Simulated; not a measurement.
The numbers below are computed, except where a source is named.
Neutral xenon, configuration [Xe].

Code: a radial shooting solver on a logarithmic mesh with Libxc functionals. Model: non-relativistic Kohn-Sham, PBE, spin-polarised, spherical densities, point nucleus; relativity is left out, which matters for an element this heavy.

Energy parts (hartree):
part                        energy
total                  -7234.23321
kinetic                 7231.63256
electron-nucleus      -17165.97186
Hartree                 2881.25982
exchange-correlation    -181.15373

Orbitals (lengths in bohr, moments of r in powers of bohr; r(90%) holds 90 % of the orbital's charge):
| orbital | occ. | eigenvalue (hartree) | <r^4> | <1/r> | r(90%) | <r^2> |
|---|---|---|---|---|---|---|
| 1s | 2 | -1209.944 | 2.836e-06 | 53.47 | 0.0500 | 0.001059 |
| 2s | 2 | -183.4753 | 0.0005007 | 12.29 | 0.186 | 0.01719 |
| 2p | 6 | -172.6537 | 0.0003251 | 12.30 | 0.167 | 0.01289 |
| 3s | 2 | -37.45699 | 0.02071 | 4.498 | 0.469 | 0.1171 |
| 3p | 6 | -32.88025 | 0.01972 | 4.425 | 0.465 | 0.1117 |
| 3d | 10 | -24.37066 | 0.01579 | 4.297 | 0.440 | 0.09336 |
| 4s | 2 | -6.69786 | 0.5797 | 1.851 | 1.07 | 0.6290 |
| 4p | 6 | -5.07314 | 0.7161 | 1.752 | 1.13 | 0.6879 |
| 4d | 10 | -2.28400 | 1.320 | 1.519 | 1.32 | 0.8846 |
| 5s | 2 | -0.66464 | 28.19 | 0.6689 | 2.83 | 4.274 |
| 5p | 6 | -0.30464 | 66.17 | 0.5552 | 3.50 | 6.264 |

The highest occupied level is 5p at -8.290 eV. The electron density at the nucleus is 1.113e+05 e/bohr^3. The density falls to 0.001 e/bohr^3 at r = 4.43 bohr.

Timing: the calculation behind this took 0.24 s on one thread (processor not recorded).
